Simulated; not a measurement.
A set of 12 reactions (substitution), with CCSD(T)/CBS values in kJ/mol:

```
                                                                                reaction     ΔE
                     `CO[SiH]([SiH3])Cl` + `C=C(O)Br` → `C=C(Br)OC` + `O[SiH]([SiH3])Cl`  -12.1
                                                  `OC(O)(O)Cl` + H–F → `OC(O)(O)F` + HCl  -21.8
                                        `C=C([SiH3])CC` + H₂Se → `CC[SeH]` + `C=C[SiH3]`   10.8
              `C[NH][In]([F])[F]` + `OC([SiH3])S` → `CSC(O)[SiH3]` + `[NH2][In]([F])[F]`  -46.8
                                                 `CC(C)S` + `N=CBr` → `C/N=C\Br` + `CCS`   10.1
                                     `N=C[CH2][SnH3]` + `NBO` → `N=COBN` + `[CH3][SnH3]`    2.2
                                       `C[SiH2]C[SiH2]F` + H–F → `C[SiH2]CF` + `F[SiH3]`  134.2
                                               `BC[CH2][ZnH]` + HCl → `BCCCl` + `[ZnH2]`   29.8
                               `N=CS[CH2][AlH2]` + `N=CO` → `O/C=N/[CH2][AlH2]` + `N=CS`   52.0
`C[O][SnH]([OH])[Cl]` + `O[SiH2][SiH](O)F` → `CO[SiH2][SiH](O)F` + `[OH][SnH]([OH])[Cl]`   -2.4
                                                 `CO[SiH2]CN` + H–F → `CO[SiH2]CF` + NH₃   23.5
                                                       `BBCC` + `CNC` → `CN(C)C` + `BBC`    7.0
```

Computed with an electronic-structure code on PBE0-D4/def2-TZVP structures; ΔE is electronic, products minus reactants. CCSD(T)/CBS is the MP2 limit (def2-TZVPP, def2-QZVPP) plus CCSD(T) − MP2 in def2-TZVPP, frozen cores. This one scheme is used for every species. Double bonds are as drawn, so ΔE can hold a change between cis and trans. DFT in def2-TZVPP. B3LYP here is the variant with VWN-RPA as its local correlation; programs differ in this. def2 core potentials past Kr. For Br, In, Se, Sn outer-core shells are correlated without core-valence functions, which leaves a few kJ/mol of doubt a bond. Scalar relativity is left out up to krypton. Each species was taken in one conformer, which may not be the lowest. Close contacts that the SMILES don't draw, and that count in the energies: Al···S 2.51 Å in `N=CS[CH2][AlH2]`.

(1) Give the mean, mean absolute and largest difference (level minus CCSD(T)/CBS, kJ/mol) for: r2SCAN-D4, PBE0-D4, B3LYP-D4, ωB97M-V, B2PLYP, PBE0, HF/def2-TZVPP, MP2/def2-TZVPP, SCS-MP2/def2-TZVPP, CCSD/def2-TZVPP, HF/def2-QZVPP, MP2/def2-QZVPP, SCS-MP2/def2-QZVPP, HF/CBS(def2). (An estimate is asked.)

The largest T1 diagnostic in the set is 0.016, for `[NH2][In]([F])[F]` (customary mark 0.02).

CCSD(T)/CBS is a level of theory with its own doubt, and the functionals carry their triple-zeta basis error, so these figures describe this set and don't rank the functionals.

## Answers

(1) The program gave:
```json
{"level": "r2SCAN-D4", "mean": "-3.2", "mean absolute": "4.5", "largest": "-11.6"}
{"level": "PBE0-D4", "mean": "-1.6", "mean absolute": "2.8", "largest": "-6.1"}
{"level": "B3LYP-D4", "mean": "-4.9", "mean absolute": "5.6", "largest": "-17.0"}
{"level": "ωB97M-V", "mean": "-3.1", "mean absolute": "4.2", "largest": "-9.8"}
{"level": "B2PLYP", "mean": "-5.3", "mean absolute": "5.8", "largest": "-17.3"}
{"level": "PBE0", "mean": "-3.6", "mean absolute": "4.4", "largest": "-12.3"}
{"level": "HF/def2-TZVPP", "mean": "-11.9", "mean absolute": "14.5", "largest": "-34.8"}
{"level": "MP2/def2-TZVPP", "mean": "1.3", "mean absolute": "2.4", "largest": "8.1"}
{"level": "SCS-MP2/def2-TZVPP", "mean": "-2.2", "mean absolute": "2.7", "largest": "-7.0"}
{"level": "CCSD/def2-TZVPP", "mean": "-2.7", "mean absolute": "4.1", "largest": "-14.0"}
{"level": "HF/def2-QZVPP", "mean": "-11.7", "mean absolute": "14.4", "largest": "-34.9"}
{"level": "MP2/def2-QZVPP", "mean": "2.3", "mean absolute": "3.4", "largest": "11.0"}
{"level": "SCS-MP2/def2-QZVPP", "mean": "-1.2", "mean absolute": "1.7", "largest": "-4.1"}
{"level": "HF/CBS(def2)", "mean": "-11.7", "mean absolute": "14.4", "largest": "-34.9"}
```

Wall-clock times of runs on species here (2 to 15 atoms): PBE0-D4/def2-TZVPP single point (45 runs), 0.15 to 7.5 s each on 2 to 4 threads, plus one NVIDIA H100 GPU for one of the runs; B3LYP-D4/def2-TZVPP single point (45 runs), 0.25 to 11 s each on 2 to 4 threads, plus one NVIDIA H100 GPU for one of the runs; CCSD(T)/def2-QZVPP single point (9 runs), 0.75 s to 9.2 min each on 2 threads, plus one NVIDIA H100 GPU for 3 of the runs; wB97M-V/def2-TZVPP single point (45 runs), 0.55 to 21 s each on 2 to 4 threads, plus one NVIDIA H100 GPU for one of the runs; PBE0-D4/def2-TZVP relaxation (45 runs), 0.65 to 58 s each on 2 to 4 threads, plus one NVIDIA H100 GPU for 2 of the runs; PBE0-D4/def2-TZVP vibrational analysis (32 runs), 1.2 s to 3.2 min each on 2 to 4 threads. They ran on various AMD EPYC, Arm Neoverse and Intel Xeon processors (where recorded). Some hosts and some GPUs were shared, and the program was a development build.
